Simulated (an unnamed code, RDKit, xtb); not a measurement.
Molecule: C₆H₁₂, charge 0, multiplicity 1. SMILES: C(C)/C=C\CC

Atoms: C1, C2, C3, C4, C5, C6, H7, H8, H9, H10, H11, H12, H13, H14, H15, H16, H17, H18. Bonds: C1-C2, C1-H7, C1-H8, C1-H9, C2-C3, C2-H10, C2-H11, C3-C4, C3-H12, C4-C5, C4-H13, C5-C6, C5-H14, C5-H15, C6-H16, C6-H17, C6-H18.

Optimised bond lengths (Å) and angles (degrees) at several levels: GFN-FF with xtb; UFF with RDKit; GFN1-xTB with xtb; SVWN5/def2-TZVP with the unnamed code; PBE/def2-TZVP with the unnamed code; B3LYP-D3(BJ)/def2-TZVP with the unnamed code; PBE0/def2-TZVP with the unnamed code.

```csv
coordinate,GFN-FF,UFF,GFN1-xTB,SVWN5/def2-TZVP,PBE/def2-TZVP,B3LYP-D3(BJ)/def2-TZVP,PBE0/def2-TZVP
C1-C2,1.523,1.525,1.533,1.515,1.536,1.533,1.526
C1-H7,1.092,1.110,(withheld),1.102,1.100,1.091,1.092
C1-H8,1.093,1.110,(withheld),1.102,1.100,1.092,1.093
C2-C3,1.493,1.507,(withheld),1.482,1.501,1.499,1.494
C2-H10,1.099,1.111,1.096,1.107,1.105,1.096,1.097
C3-C4,1.326,1.346,(withheld),1.332,1.342,1.331,1.331
C3-H12,1.079,1.086,1.088,1.100,1.097,1.088,1.089
C2-C1-H7,111.3,110.8,(withheld),110.9,110.9,110.7,110.9
C2-C1-H8,112.2,109.5,(withheld),111.7,111.2,111.2,111.2
```

Question: What belongs in the gaps?

Answer: 
- C1-H7, GFN1-xTB: 1.090
- C1-H8, GFN1-xTB: 1.090
- C2-C3, GFN1-xTB: 1.504
- C3-C4, GFN1-xTB: 1.327
- C2-C1-H7, GFN1-xTB: 110.3
- C2-C1-H8, GFN1-xTB: 110.1
